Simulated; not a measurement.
Polarisabilities and homonuclear dispersion coefficients (atomic units). Level of theory: scalar-relativistic Kohn-Sham, LDA (Slater exchange, Perdew-Wang correlation), spin-unpolarised, spherical densities, finite nucleus; Fermi nuclear charge, rms radius of each element as measured or else 0.836 A^(1/3) + 0.57 fm (a radial shooting solver on a logarithmic mesh with Libxc functionals). Response by self-consistent Sternheimer equations with the Hartree and adiabatic LDA kernel, the relativistic mass of each level held fixed and spin-orbit coupling left out. For heavy and open-shell atoms this level of theory can miss by tens of per cent. "Uncoupled" leaves out the induced potential. Quadrupole and octupole values are given only where no p, d or f shell is open.

species      configuration  alpha1 (bohr^3)  alpha1, uncoupled  alpha2 (bohr^5)  alpha3 (bohr^7)       C6      C8  recommended alpha1
Kr+      [Ar] 3d10 4s2 4p5            10.94              17.05                -                -    67.63       -                   -
Mo            [Kr] 4d5 5s1            79.44              145.3                -                -    848.4       -            87 +/- 6
Sg       [Rn] 5f14 6d4 7s2            64.43              136.3                -                -    823.9       -            40 +/- 4
Bk+           [Rn] 5f9 7s1            52.01              94.95                -                -    475.3       -                   -
Pa3+              [Rn] 5f2            12.63              27.38                -                -    81.39       -                   -
Sb       [Kr] 4d10 5s2 5p3            50.82              77.99                -                -    563.1       -            43 +/- 2
N             [He] 2s2 2p3            9.041              11.33                -                -    31.82       -         7.4 +/- 0.2
Sg2+     [Rn] 5f14 6d3 7s1            21.44              36.44                -                -    180.3       -                   -
Li+                   [He]           0.2150             0.2298           0.1429           0.2338  0.09112  0.3327                   -
Cd           [Kr] 4d10 5s2            44.67              84.80            404.7             6853    395.8   19540            46 +/- 2

Recommended values: Schwerdtfeger and Nagle, table of static dipole polarisabilities (2023 update), measured or computed.

Beside tabulated values, note that spin-unpolarised runs miss the spin-polarisation part of the exchange energy of open shells.

Run times: 10 timed runs behind this needed 0.07 to 1.4 s of wall time each (median 0.71 s), on one thread (processor not recorded).
